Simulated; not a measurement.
The numbers below are computed, except where a source is named.
Db I, 105 electrons, occupied as [Rn] 5f14 6d2 7s2 7p1 (not the ground configuration). Code: a radial shooting solver on a logarithmic mesh with Libxc functionals. Model: scalar-relativistic Kohn-Sham, PBE, spin-unpolarised, spherical densities, point nucleus.

Local quantities along the radius. ELF = 1/(1 + alpha^2) is the electron localisation function; alpha = (tau - tau_W)/tau_unif compares the Pauli kinetic energy density with that of the uniform gas; r v_xc is r times the local exchange-correlation potential (hartree bohr). tau is taken from the large components.

r (bohr),ELF,alpha,r v_xc
0.001087,1.000,0.01947,-0.2076
0.001286,1.000,0.02228,-0.2242
0.001521,0.999,0.02586,-0.2431
0.001785,0.999,0.03025,-0.2630
0.002112,0.999,0.03633,-0.2860
0.002498,0.998,0.04460,-0.3108
0.002932,0.997,0.05549,-0.3357
0.003468,0.995,0.07176,-0.3626
0.004102,0.991,0.09581,-0.3898
0.004814,0.983,0.1304,-0.4149
0.005695,0.966,0.1868,-0.4395
0.006736,0.929,0.2774,-0.4614
0.007905,0.853,0.4151,-0.4789
0.009352,0.710,0.6384,-0.4938
0.01106,0.527,0.9481,-0.5058
0.01298,0.388,1.256,-0.5164
0.01536,0.333,1.414,-0.5353
0.01817,0.378,1.283,-0.5807
0.02132,0.499,1.003,-0.6524
0.02522,0.645,0.7425,-0.7379
0.02983,0.736,0.5996,-0.8134
0.03501,0.748,0.5807,-0.8644
0.04141,0.670,0.7013,-0.8898
0.04899,0.501,0.9979,-0.8901
0.05749,0.365,1.319,-0.8891
0.068,0.376,1.287,-0.9456
0.08044,0.534,0.9340,-1.079
0.0944,0.672,0.6986,-1.196
0.1117,0.685,0.6786,-1.248
0.1321,0.531,0.9406,-1.220
0.155,0.348,1.368,-1.169
0.1834,0.383,1.270,-1.246
0.2169,0.598,0.8205,-1.428
0.2546,0.706,0.6446,-1.528
0.3011,0.644,0.7430,-1.484
0.3562,0.408,1.205,-1.329
0.418,0.292,1.558,-1.229
0.4945,0.471,1.060,-1.363
0.585,0.634,0.7594,-1.480
0.6865,0.614,0.7929,-1.488
0.812,0.521,0.9583,-1.423
0.9606,0.469,1.064,-1.352
1.127,0.484,1.033,-1.297
1.333,0.499,1.002,-1.222
1.577,0.438,1.133,-1.108
1.851,0.318,1.465,-0.9855
2.19,0.235,1.807,-0.8869
2.59,0.264,1.672,-0.8490
3.04,0.364,1.322,-0.8385
3.596,0.416,1.185,-0.8005
4.254,0.343,1.383,-0.7252
4.992,0.221,1.877,-0.6371
5.905,0.122,2.685,-0.5484
6.985,0.066,3.760,-0.4712
8.197,0.035,5.280,-0.4089
9.697,0.014,8.446,-0.3404
11.47,0.004,16.47,-0.2536
13.46,0.001,38.77,-0.1679
15.92,0.000,121.6,-0.09512

On this mesh the ELF has minima near r = 0.015, 0.057, 0.16, 0.42, 2.2 bohr, which separate the shells, and maxima near 0.035 (0.75), 0.11 (0.68), 0.25 (0.71), 0.58 (0.63), 1.3 (0.50), 3.6 (0.42).

Timing: the calculation behind this needed 0.31 s of wall time on one thread of Arm Neoverse N1. The host was shared, so the time is rough.
